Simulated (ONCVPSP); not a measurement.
## polonium: variants of one ONCV potential

Base potential:

polonium (Po), optimised norm-conserving Vanderbilt (ONCV), made with ONCVPSP 4.0.1 (PBE, scalar-relativistic). Core [Xe], reference 4f14 5d10 6s2 6p2.5 (charge +1.5). Waves: 6s: rc 1.90 bohr, ncon 3, nbas 6, qcut 3.4 1/bohr, 2 projectors, debl 1.9 Ha; 6p: rc 2.45 bohr, ncon 4, nbas 7, qcut 3.4 1/bohr, 2 projectors, debl 2.5 Ha; 5d: rc 1.25 bohr, ncon 4, nbas 7, qcut 7.5 1/bohr, 2 projectors, debl 2.8 Ha; 4f: rc 0.50 bohr, ncon 4, nbas 9, qcut 39.8 1/bohr, 2 projectors, debl 2.7 Ha. Local part: polynomial inside 0.50 bohr (lpopt 5, dvloc0 0 Ha). Core correction: Teter function, fcfact 3.5, rcfact 1.3.

In the f channel the program set the typed energies aside and used -6.854, 0.250 Ha.

Cutoffs, loose and tight: the cutoffs (Ha) at which the residual kinetic energy of the hardest occupied pseudo-wave falls to 1 and 0.1 mHa per electron. They do not see the model core or the augmentation charge, which bear on the density cutoff. Test errors are all-electron minus pseudo excitation energies from the reference, over the configurations 4f14 5d10 6s2 6p4; 4f14 5d10 6s2 6p3; 4f14 5d10 6s2 6p2; 4f14 5d10 6s0 6p6. A dash means not determined; rows that change the core or the reference have their own tests.

A true bound ghost makes a file unfit for plane-wave use even where its test errors are small: the radial tests pick states by their node count and pass the ghost by.

| change | outcome | cutoff, loose | cutoff, tight | bound ghosts | GHOST(+) flags above zero | largest test error (meV) |
| --- | --- | --- | --- | --- | --- | --- |
| base | generated, projector energies reset by the program | 601 Ha | 664 Ha | s, p | s, d | -11 |
| s: qcut 2.2; p: qcut 2.2; d: qcut 4.8; f: qcut 25.5 | generated, projector energies reset by the program | 1349 Ha | 1731 Ha | s, p | d | -16 |
| s: qcut 2.9; p: qcut 2.9; d: qcut 6.5; f: qcut 34.3 | generated, projector energies reset by the program | 509 Ha | 552 Ha | s, p | s, d | +6.7 |
| d: qcut 7.6; f: qcut 40.1 | generated, projector energies reset by the program | 605 Ha | 669 Ha | s, p | s, d | -11 |
| s: qcut 3.9; p: qcut 3.9; d: qcut 8.7; f: qcut 46 | failed: ERROR pspot: first pseudo wave function has node, program will stop | – | – | – | – | – |
| s: qcut 4.3; p: qcut 4.3; d: qcut 9.4; f: qcut 49.8 | failed: ERROR pspot: first pseudo wave function has node, program will stop | – | – | – | – | – |
| s: qcut 4.9; p: qcut 4.9; d: qcut 10.8; f: qcut 57.2 | failed: ERROR pspot: first pseudo wave function has node, program will stop | – | – | – | – | – |

Timing: 7 timed runs behind this (3 unconverged or failed) lasted 0.34 to 7.8 s of wall time each (median 7.4 s), on one thread (processor not recorded).
